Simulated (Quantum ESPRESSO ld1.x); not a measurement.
Q: Coherent X-ray form factor from a spherical all-electron density. All-electron calculation, scalar-relativistic Kohn-Sham, LDA (Slater exchange, Perdew-Zunger correlation), spin-polarised, spherical densities, point nucleus. Program: ld1.x of Quantum ESPRESSO 7.5.

sin(theta)/lambda (1/angstrom),f0 (electrons)
0.05,49.944
0.1,49.777
0.15,49.501
0.2,49.118
0.25,48.633
0.3,48.049
0.4,46.611
0.5,44.858
0.6,42.854
0.8,38.364
1,33.677
1.25,28.213
1.5,23.675
2,17.723

The species is in the configuration that NIST lists as its ground one. Which atom or ion scatters so?

A: The uranium ion U42+, [Kr] 4d10 4f4. Extrapolating in s^2 from the first two rows gives f0(0) = 50.0, near the electron count 50; among species with that count, the fall with angle is slower the higher Z, and the table is that of Z = 92.

Time and hardware: the run behind this took 0.99 s on one thread (processor not recorded).
